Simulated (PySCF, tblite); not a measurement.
Isomers of C4H6F2O2Si. Calculated harmonic vibrations of the isolated species, GFN2-xTB (tblite), most abundant isotopes, no scaling. Against measured fundamentals such values can be off by several per cent, at times by over 20. Modes of hydrogen on silicon can be 10 to 20 % off. One conformer each.

Electronic energies: PBE0/pcSseg-1 single points on the GFN2-xTB geometries (PySCF, gas phase).

```json
{"SMILES": "O=C(O)[Si@H](F)C/C=C\\F", "electronic energy, lowest = 0 (kcal/mol)": "0.0"}
{"SMILES": "CC([SiH2]OC=O)=C(F)F", "electronic energy, lowest = 0 (kcal/mol)": "19.0"}
{"SMILES": "O=CO[C@H]([SiH3])/C(F)=C/F", "electronic energy, lowest = 0 (kcal/mol)": "69.7"}
{"SMILES": "O=C(O)[C@@H]([SiH3])/C(F)=C\\F", "electronic energy, lowest = 0 (kcal/mol)": "49.7"}
{"SMILES": "CO[SiH2]C(C=O)=C(F)F", "electronic energy, lowest = 0 (kcal/mol)": "38.8"}
{"SMILES": "O[SiH2]OC1=C(CF)[C@H]1F", "electronic energy, lowest = 0 (kcal/mol)": "48.7"}
```

How do GFN2-xTB zero-point energies change the relative energies?

```csv
SMILES,ZPE (kcal/mol),of it from modes above 1550 cm⁻¹,electronic (kcal/mol),"with ZPE, lowest = 0 (kcal/mol)",lowest mode (cm⁻¹),rings
O=C(O)[Si@H](F)C/C=C\F,59.9,30.6,0.0,0.0,21,0
CC([SiH2]OC=O)=C(F)F,58.5,28.7,19.0,17.6,23,0
CO[SiH2]C(C=O)=C(F)F,58.3,28.3,38.8,37.2,31,0
O[SiH2]OC1=C(CF)[C@H]1F,58.1,27.4,48.7,46.8,38,1
O=C(O)[C@@H]([SiH3])/C(F)=C\F,57.1,28.6,49.7,47.0,28,0
O=CO[C@H]([SiH3])/C(F)=C/F,57.4,27.6,69.7,67.2,27,0
```

The zero-point energies span 2.8 kcal/mol, from `O=C(O)[C@@H]([SiH3])/C(F)=C\F` to `O=C(O)[Si@H](F)C/C=C\F`. The order is unchanged.

And how do the electronic energies of GFN2-xTB itself compare?

`O=C(O)[Si@H](F)C/C=C\F` 3.8; `CC([SiH2]OC=O)=C(F)F` 0.0; `CO[SiH2]C(C=O)=C(F)F` 17.3; `O[SiH2]OC1=C(CF)[C@H]1F` 1.8; `O=C(O)[C@@H]([SiH3])/C(F)=C\F` 27.7; `O=CO[C@H]([SiH3])/C(F)=C/F` 37.2 kcal/mol, lowest = 0. Against the energies above, taken from the same isomer `O=C(O)[Si@H](F)C/C=C\F`, the largest difference is 50.7 kcal/mol.

What do entropy and thermal enthalpy add at 298.15 K and 1 bar (rigid rotor, harmonic oscillator, one conformer each)?

```json
{"SMILES": "CO[SiH2]C(C=O)=C(F)F", "point group": "C1", "symmetry number": "1", "S (cal/(mol K))": "106.5", "H − H(0) (kcal/mol)": "7.71", "ZPE + H − H(0) − TS (kcal/mol)": "34.2"}
{"SMILES": "O[SiH2]OC1=C(CF)[C@H]1F", "point group": "C1", "symmetry number": "1", "S (cal/(mol K))": "108.0", "H − H(0) (kcal/mol)": "7.61", "ZPE + H − H(0) − TS (kcal/mol)": "33.5"}
{"SMILES": "O=C(O)[C@@H]([SiH3])/C(F)=C\\F", "point group": "C1", "symmetry number": "1", "S (cal/(mol K))": "103.2", "H − H(0) (kcal/mol)": "7.26", "ZPE + H − H(0) − TS (kcal/mol)": "33.6"}
{"SMILES": "O=CO[C@H]([SiH3])/C(F)=C/F", "point group": "C1", "symmetry number": "1", "S (cal/(mol K))": "101.9", "H − H(0) (kcal/mol)": "7.05", "ZPE + H − H(0) − TS (kcal/mol)": "34.1"}
```

Not tabulated: `O=C(O)[Si@H](F)C/C=C\F` (lowest mode only 21 cm⁻¹); `CC([SiH2]OC=O)=C(F)F` (lowest mode only 23 cm⁻¹).

Wall times with 15 atoms in the input: PBE0/pcSseg-1 NMR shielding in PySCF (6 runs), 29 to 53 s each. They ran on one thread of various Arm Neoverse and Intel Xeon processors (where recorded). The times give a sense of scale. Some hosts were shared, so the times are rough.
